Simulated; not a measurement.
Reactions of H4SSiTe (`S[SiH2][TeH]`).

Calculated with an electronic-structure code (gas phase, PBE0-D4/def2-TZVP geometries, no zero-point term in ΔE). CBS: MP2 limit from def2 TZ/QZ plus the TZ coupled-cluster correction, frozen cores. This one scheme is used for every species, atoms too. Open shells (•) are unrestricted, without spin–orbit coupling. Spin–orbit coupling would lower the free atoms: a little for S, Si; strongly for Te. def2 core potentials past Kr. For Ge, In, Te outer-core shells are correlated without core-valence functions, so the limit isn't a true one: a few kJ/mol of doubt a bond, and 10 to 20 or more in all where bonds break to atoms. Scalar relativity is left out up to krypton. Each species was taken in one conformer, which may not be the lowest. Close contacts that the SMILES don't draw, and that count in the energies: Cl···Al 2.50 Å in `[CH3][Al]([CH3])[CH2]Cl`; S···Al 2.57 Å in `C=[C]([AlH2])[SiH2]S`.

```
                                                                           reaction  CCSD(T)/CBS(def2) (kJ/mol)
                    `S[SiH2][TeH]` + `NC1O[SiH2]1` → `N[SiH2][TeH]` + `SC1O[SiH2]1`                          -1
                                        `S[SiH2][TeH]` + H–F → `F[SiH2][TeH]` + H₂S                         -69
                                       `S[SiH2][TeH]` + `CCO` → `OCC[SiH2]S` + H₂Te                           ?
       `S[SiH2][TeH]` + `[OH][AlH][NH][SiH3]` → `[SiH3][NH][AlH][TeH]` + `O[SiH2]S`                         -21
    `S[SiH2][TeH]` + `[CH3][In]([NH2])[NH2]` → `[CH3][In]([NH2])[SiH2][TeH]` + `NS`                         131
`S[SiH2][TeH]` + `[CH3][Al]([CH3])[CH2]Cl` → `[CH3][Al]([CH3])[TeH]` + `S[SiH2]CCl`                         -56
                                             `S[SiH2][TeH]` → 4 H• + S• + Si• + Te•                        1905
                              `S[SiH2][TeH]` + `C1=NC1` → `[TeH]C1=NC1` + `[SiH3]S`                           ?
                    `S[SiH2][TeH]` + `C=[CH][AlH2]` → `C=[C]([AlH2])[SiH2]S` + H₂Te                          34
               `S[SiH2][TeH]` + `F[SiH2][GeH3]` → `[SiH3][TeH]` + `F[SiH](S)[GeH3]`                           ?
```

Fill in the missing values. (Best estimate.)

Computed: `S[SiH2][TeH]` + `CCO` → `OCC[SiH2]S` + H₂Te: +61.7 kJ/mol; `S[SiH2][TeH]` + `C1=NC1` → `[TeH]C1=NC1` + `[SiH3]S`: +74.1 kJ/mol; `S[SiH2][TeH]` + `F[SiH2][GeH3]` → `[SiH3][TeH]` + `F[SiH](S)[GeH3]`: -10.8 kJ/mol.

Largest T1 diagnostic: 0.015, for `SC1O[SiH2]1`.

Wall-clock times of runs on species here (2 to 13 atoms): PBE0-D4/def2-TZVP relaxation (27 runs), 0.6 s to 2.8 min each on 2 to 4 threads, plus one NVIDIA H100 GPU for one of the runs; PBE0-D4/def2-TZVP vibrational analysis (23 runs), 1.2 s to 3.9 min each on 2 to 4 threads, plus one NVIDIA H100 GPU for one of the runs. They ran on various AMD EPYC, Arm Neoverse and Intel Xeon processors (where recorded). Some hosts and some GPUs were shared, so the times are rough. The program was a development build.
